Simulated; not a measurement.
Reactions of CH$_{5}$FGeOSi (`F[C]1([GeH3])O[SiH2]1`).

Computed with an electronic-structure code on PBE0-D4/def2-TZVP structures; ΔE is electronic, products minus reactants. CCSD(T)/CBS adds triple-zeta CCSD(T) − MP2 to the extrapolated MP2 energy (def2 sets, frozen cores). This one scheme is used for every species, atoms too. For atomizations the MP2-based limit and the directly extrapolated one differ by several kJ/mol either way, and by 10 to 25 for some Ge, Se and Sn compounds, so smaller differences from it don't rank the levels. DFT in def2-TZVPP. Open shells (•) are unrestricted, without spin–orbit coupling. Spin–orbit coupling would lower the free atoms: a little for C, F, O, Si; clearly for Ge. Elements past krypton have def2 core potentials. Bonds to Ge, In, Sn are less sure, by a few kJ/mol each and by 10 to 20 or more in all where they break to atoms, as the def2 sets lack core-valence functions. Scalar relativity is left out up to krypton. One conformer a species, not always the lowest.

```tsv
reaction	CCSD(T)/CBS(def2) (kJ/mol)
`F[C]1([GeH3])O[SiH2]1` + `[SiH3]SS` → `S[S][GeH3]` + `FC1([SiH3])O[SiH2]1`	?
`F[C]1([GeH3])O[SiH2]1` + `FC#CCCCl` → `FC#C[CH2][GeH3]` + `FC1(CCl)O[SiH2]1`	-21
`F[C]1([GeH3])O[SiH2]1` + `[Cl][GeH2][Cl]` → `[Cl][GeH]([Cl])[GeH3]` + `FC1O[SiH2]1`	-57
`F[C]1([GeH3])O[SiH2]1` → C• + F• + Ge• + 5 H• + O• + Si•	?
`F[C]1([GeH3])O[SiH2]1` → `O=[C]([SiH3])[GeH2][F]`	-92
`F[C]1([GeH3])O[SiH2]1` + `C[O][Sn]([NH2])([F])[F]` → `C[O][Sn]([F])([F])[GeH3]` + `NC1(F)O[SiH2]1`	-53
`F[C]1([GeH3])O[SiH2]1` → `F[CH2][GeH]1[O][SiH2]1`	-108
`F[C]1([GeH3])O[SiH2]1` + `[F][InH2]` → `[F][InH][GeH3]` + `FC1O[SiH2]1`	-78
`F[C]1([GeH3])O[SiH2]1` → `F[Si]1([GeH3])CO1`	?
`F[C]1([GeH3])O[SiH2]1` + CH₃OH → `C[O][GeH3]` + `FC1O[SiH2]1`	-40
```

Q: Fill in the missing values. (Best estimate.)

A: The calculation gave: `F[C]1([GeH3])O[SiH2]1` + `[SiH3]SS` → `S[S][GeH3]` + `FC1([SiH3])O[SiH2]1`: +2.2 kJ/mol; `F[C]1([GeH3])O[SiH2]1` → C• + F• + Ge• + 5 H• + O• + Si•: +3254.7 kJ/mol; `F[C]1([GeH3])O[SiH2]1` → `F[Si]1([GeH3])CO1`: -248.7 kJ/mol.

Largest T1 diagnostic: 0.016, for `[F][InH2]`.

Wall times of runs on species here (4 to 12 atoms): PBE0-D4/def2-TZVPP single point (20 runs), 0.9 to 11 s each on 2 to 4 threads, plus one NVIDIA H100 GPU for one of the runs; CCSD(T)/def2-TZVPP single point (20 runs), 5.5 s to 5.1 min each on 2 to 4 threads, plus one NVIDIA H100 GPU for 3 of the runs. They ran on various Arm Neoverse and Intel Xeon processors (where recorded). Some hosts and some GPUs were shared with other jobs. The program was a development build.
